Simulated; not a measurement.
CHAlNO, SMILES `N#[C][Al-][OH]` (charge -1, multiplicity 3).

Z-matrix (Å, degrees):
```
Al
O 1 1.7643
H 2 0.9568 1 112.95
C 1 1.9669 2 117.12 3 -91.88
N 4 1.1645 2 152.88 3 -79.30
```
Charge -1, spin multiplicity 3.

Task: Give the CASSCF energy and the corrected energy for frozen-core SC-NEVPT2@CASSCF(2e,2o)/aug-cc-pVTZ // PBE0-D3(BJ)/def2-TZVPD run with an electronic-structure code.

Result: 
```yaml
CASSCF energy: -409.8045 Ha
corrected_energy: -410.4526 Ha
```
